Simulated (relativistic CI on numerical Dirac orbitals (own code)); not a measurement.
## Energy levels of Hs34+

Computed by Dirac-Coulomb-Breit CI, separate exchange-only KLI orbitals for each configuration, QED by a radiative potential, unscaled Slater integrals (own radial code, finite nucleus).

Configurations in the expansion (outside the closed core [Kr] 4d10 4f14): 5s²5p⁶5d⁶, 5s²5p⁶5d⁵5f, 5s²5p⁵5d⁷, 5s²5p⁶5d⁵5g, 5s²5p⁶5d⁵6s, 5s²5p⁵5d⁶5f, 5s5p⁶5d⁷, 5s²5p⁶5d⁴5f6s, 5s²5p⁶5d⁵6p, 5s²5p⁵5d⁶5g, 5s5p⁶5d⁶5f, 5s²5p⁶5d⁴6s6p, 5s²5p⁶5d⁵7s, 5s5p⁶5d⁶6s, 5p⁶5d⁷6p, 5s²5p⁶5d⁴6s², 5s²5p⁶5d³5f6s², 5s²5p⁶5d³5g6s², 5s²5p⁵5d⁴5f6s², 5p⁶5d⁸, 5p⁵5d⁹, 5p⁵5d⁸5f. Double excitations out of closed p, d and f shells are left out; levels of such configurations are missing from the list, as are those of other unlisted configurations, and high levels can miss mixing partners. These lack a partner that the ground configuration has and come out too high: 5s²5p⁵5d⁶5g.

The lowest level is 5s²5p⁶5d⁶ ³F4, with 41 % of that term; Hund's rules for 5s²5p⁶5d⁶ give ⁵D with J = 4, of which the calculation keeps J, while another term leads.

| No. | Configuration | Term | J | E (cm⁻¹) | % | Landé g | jj configuration (%) |
| --- | --- | --- | --- | --- | --- | --- | --- |
| 1 | 5s²5p⁶5d⁶ | ³F | 4 | 0 | 41 | 1.231 | 5d5/2^2 (98) |
| 2 | 5s²5p⁶5d⁶ | ³P | 2 | 20402 | 37 | 1.248 | 5d5/2^2 (98) |
| 3 | 5s²5p⁶5d⁶ | ³P | 0 | 74049 | 57 |  | 5d5/2^2 (96) |
| 4 | 5s²5p⁶5d⁶ | ⁵D | 3 | 225614 | 58 | 1.336 | 5d3/2^3 5d5/2^3 (98) |
| 5 | 5s²5p⁶5d⁶ | ⁵D | 4 | 228158 | 46 | 1.189 | 5d3/2^3 5d5/2^3 (98) |
| 6 | 5s²5p⁶5d⁶ | ⁵D | 1 | 239748 | 43 | 1.236 | 5d3/2^3 5d5/2^3 (98) |
| 7 | 5s²5p⁶5d⁶ | ³G | 5 | 249503 | 61 | 1.133 | 5d3/2^3 5d5/2^3 (99) |
| 8 | 5s²5p⁶5d⁶ | ³H | 6 | 250606 | 64 | 1.104 | 5d3/2^3 5d5/2^3 (99) |
| 9 | 5s²5p⁶5d⁶ | ³F | 2 | 268601 | 47 | 0.995 | 5d3/2^3 5d5/2^3 (98) |
| 10 | 5s²5p⁶5d⁶ | ³D | 3 | 272491 | 32 | 1.063 | 5d3/2^3 5d5/2^3 (98) |
| 11 | 5s²5p⁶5d⁶ | ³P | 0 | 292503 | 59 |  | 5d3/2^3 5d5/2^3 (94) |
| 12 | 5s²5p⁶5d⁶ | ³P | 1 | 307318 | 70 | 1.269 | 5d3/2^3 5d5/2^3 (98) |
| 13 | 5s²5p⁶5d⁶ | ¹G | 4 | 310266 | 47 | 1.054 | 5d3/2^3 5d5/2^3 (98) |
| 14 | 5s²5p⁶5d⁶ | ³D | 2 | 311889 | 28 | 1.131 | 5d3/2^3 5d5/2^3 (95) |
| 15 | 5s²5p⁶5d⁶ | ³F | 3 | 313017 | 58 | 1.065 | 5d3/2^3 5d5/2^3 (99) |
| 16 | 5s²5p⁶5d⁶ | ⁵D | 2 | 468721 | 64 | 1.434 | 5d3/2^2 5d5/2^4 (98) |
| 17 | 5s²5p⁶5d⁶ | ⁵D | 0 | 477117 | 65 |  | 5d3/2^2 5d5/2^4 (98) |
| 18 | 5s²5p⁶5d⁶ | ³H | 4 | 484918 | 41 | 1.108 | 5d3/2^2 5d5/2^4 (99) |
| 19 | 5s²5p⁶5d⁶ | ⁵D | 3 | 490664 | 34 | 1.204 | 5d3/2^2 5d5/2^4 (97) |
| 20 | 5s²5p⁶5d⁶ | ³H | 5 | 495940 | 61 | 1.094 | 5d3/2^2 5d5/2^4 (99) |
| 21 | 5s²5p⁶5d⁶ | ¹I | 6 | 505724 | 64 | 1.056 | 5d3/2^2 5d5/2^4 (99) |
| 22 | 5s²5p⁶5d⁶ | ³F | 3 | 512930 | 43 | 0.991 | 5d3/2^2 5d5/2^4 (99) |
| 23 | 5s²5p⁶5d⁶ | ³D | 1 | 515935 | 51 | 0.986 | 5d3/2^2 5d5/2^4 (97) |
| 24 | 5s²5p⁶5d⁶ | ¹G | 4 | 524226 | 49 | 1.044 | 5d3/2^2 5d5/2^4 (98) |
| 25 | 5s²5p⁶5d⁶ | ³F | 2 | 527402 | 35 | 1.050 | 5d3/2^2 5d5/2^4 (98) |
| 26 | 5s²5p⁶5d⁶ | ³F | 2 | 560876 | 63 | 0.916 | 5d3/2^2 5d5/2^4 (98) |
| 27 | 5s²5p⁶5d⁶ | ³F | 4 | 569437 | 62 | 1.163 | 5d3/2^2 5d5/2^4 (98) |
| 28 | 5s²5p⁶5d⁶ | ¹D | 2 | 612961 | 74 | 1.024 | 5d3/2^2 5d5/2^4 (98) |
| 29 | 5s²5p⁶5d⁶ | ¹S | 0 | 661738 | 78 |  | 5d3/2^2 5d5/2^4 (96) |
| 30 | 5s²5p⁶5d⁶ | ³P | 1 | 733019 | 59 | 1.498 | 5d3/2 5d5/2^5 (99) |
| 31 | 5s²5p⁶5d⁶ | ¹G | 4 | 765414 | 35 | 1.037 | 5d3/2 5d5/2^5 (98) |
| 32 | 5s²5p⁶5d⁶ | ³P | 2 | 778867 | 29 | 1.175 | 5d3/2 5d5/2^5 (98) |
| 33 | 5s²5p⁶5d⁶ | ³F | 3 | 783213 | 37 | 1.070 | 5d3/2 5d5/2^5 (98) |
| 34 | 5s²5p⁶5d⁶ | ³P | 0 | 1015704 | 61 |  | 5d5/2^6 (98) |
| 35 | 5p⁵5d⁷(4F) | ⁵G° | 6 | 1465675 | 61 | 1.259 | 5p3/2^3 5d5/2^3 (95) |
| 36 | 5p⁵5d⁷(2G) | ³G° | 5 | 1482009 | 42 | 1.232 | 5p3/2^3 5d5/2^3 (91) |
| 37 | 5p⁵5d⁷(2P) | ³D° | 3 | 1485428 | 47 | 1.225 | 5p3/2^3 5d5/2^3 (90) |
| 38 | 5p⁵5d⁷(2D) | ³P° | 0 | 1486934 | 58 |  | 5p3/2^3 5d5/2^3 (97) |
| 39 | 5p⁵5d⁷(2D) | ³F° | 4 | 1500824 | 13 | 1.143 | 5d5/2 5f5/2 (62) |
| 40 | 5p⁵5d⁷(2P) | ³P° | 2 | 1508808 | 27 | 1.280 | 5p3/2^3 5d5/2^3 (74) |
| 41 | 5d⁵(2D)5f | ³F° | 3 | 1513675 | 15 | 1.134 | 5d5/2 5f5/2 (78) |
| 42 | 5p⁵5d⁷(2D) | ³F° | 4 | 1528736 | 39 | 1.205 | 5p3/2^3 5d5/2^3 (70) |
| 43 | 5d⁵(4P)5f | ⁵D° | 1 | 1529040 | 18 | 1.156 | 5d5/2 5f5/2 (70) |
| 44 | 5d⁵(2F)5f | ³F° | 2 | 1531690 | 23 | 1.031 | 5d5/2 5f5/2 (79) |
| 45 | 5d⁵(2D)5f | ³H° | 5 | 1544167 | 18 | 1.088 | 5d5/2 5f5/2 (89) |
| 46 | 5p⁵5d⁷(2D) | ³P° | 2 | 1544462 | 29 | 1.204 | 5p3/2^3 5d5/2^3 (82) |
| 47 | 5d⁵(2D)5f | ³P° | 0 | 1553057 | 40 |  | 5d5/2 5f5/2 (94) |
| 48 | 5p⁵5d⁷(4F) | ³F° | 4 | 1560245 | 28 | 1.161 | 5p3/2^3 5d5/2^3 (59) |
| 49 | 5p⁵5d⁷(2D) | ³D° | 3 | 1581047 | 43 | 1.254 | 5p3/2^3 5d5/2^3 (87) |
| 50 | 5p⁵5d⁷(2P) | ³D° | 3 | 1590044 | 27 | 1.245 | 5p3/2^3 5d5/2^3 (60) |
| 51 | 5d⁵(4P)5f | ⁵G° | 6 | 1604743 | 28 | 1.208 | 5d5/2 5f7/2 (94) |
| 52 | 5p⁵5d⁷(2D) | ³D° | 1 | 1610082 | 23 | 1.172 | 5p3/2^3 5d5/2^3 (80) |
| 53 | 5d⁵(4P)5f | ⁵D° | 1 | 1616913 | 17 | 1.257 | 5p3/2^3 5d5/2^3 (44) |
| 54 | 5d⁵(2D)5f | ³F° | 4 | 1619516 | 19 | 1.210 | 5d5/2 5f7/2 (62) |
| 55 | 5d⁵(2F)5f | ³D° | 2 | 1651109 | 19 | 1.200 | 5d5/2 5f7/2 (62) |
| 56 | 5d⁵(2D)5f | ³G° | 5 | 1651377 | 18 | 1.115 | 5d5/2 5f7/2 (62) |
| 57 | 5s²5p⁶5d⁵5f | ³G° | 3 | 1656912 | 19 | 1.107 | 5d5/2 5f7/2 (69) |
| 58 | 5d⁵(4P)5f | ³D° | 1 | 1703467 | 31 | 0.828 | 5d5/2 5f7/2 (64) |
| 59 | 5p⁵5d⁷(4F) | ⁵G° | 5 | 1707109 | 57 | 1.243 | 5p3/2^3 5d3/2^3 5d5/2^4 (94) |
| 60 | 5p⁵5d⁷(4F) | ⁵F° | 4 | 1719044 | 23 | 1.154 | 5p3/2^3 5d3/2^3 5d5/2^4 (55) |
| 61 | 5p⁵5d⁷(2H) | ³H° | 6 | 1721498 | 45 | 1.169 | 5p3/2^3 5d3/2^3 5d5/2^4 (91) |
| 62 | 5p⁵5d⁷(4F) | ³D° | 2 | 1721775 | 27 | 1.138 | 5p3/2^3 5d3/2^3 5d5/2^4 (64) |
| 63 | 5d⁵(6S)5f | ⁷F° | 3 | 1722891 | 14 | 1.217 | 5d3/2^3 5d5/2^2 5f5/2 (57) |
| 64 | 5p⁵5d⁷(4P) | ⁵D° | 4 | 1725950 | 27 | 1.240 | 5p3/2^3 5d3/2^3 5d5/2^4 (75) |
| 65 | 5d⁵(2F)5f | ³P° | 0 | 1728043 | 27 |  | 5d3/2^3 5d5/2^2 5f5/2 (64) |
| 66 | 5p⁵5d⁷(4F) | ³D° | 3 | 1732102 | 19 | 1.100 | 5p3/2^3 5d3/2^3 5d5/2^4 (82) |
| 67 | 5p⁵5d⁷(4P) | ³P° | 1 | 1733123 | 37 | 1.397 | 5p3/2^3 5d3/2^3 5d5/2^4 (74) |
| 68 | 5p⁵5d⁷(2P) | ³D° | 2 | 1735364 | 13 | 1.307 | 5p3/2^3 5d3/2^3 5d5/2^4 (54) |
| 69 | 5p⁵5d⁷(2H) | ³H° | 5 | 1739570 | 16 | 1.085 | 5d3/2^3 5d5/2^2 5f5/2 (52) |
| 70 | 5p⁵5d⁷(4P) | ⁵D° | 4 | 1742053 | 22 | 1.161 | 5p3/2^3 5d3/2^3 5d5/2^4 (52) |

Energies count from the lowest computed level; ° marks odd parity. Percentages are summed over parent terms; the parents shown are those of the largest component, closed shells are left out there. Filled j subshells are mostly left out of the jj labels.

The mean weight of the leading LS term, summed over parents, in these 70 levels is 40 %, and that of the leading jj configuration (from the same eigenvectors) 85 %, so jj coupling describes them better and the LS labels are nominal.

At this charge energies of transitions that change n are usually good to better than 1 %, and those within a shell (Δn = 0) to a few per cent. Terms inside the open d or f shell come out 10 to 20 % too wide with unscaled integrals.

LS names give the leading component of a level, which can be under half, so a name can repeat, a term be missing and a line seem to break the LS rules.

Timing: the run behind this took 21 s (wall time) on one thread of Intel Xeon 6975P-C (Granite Rapids). The host was shared with other jobs.
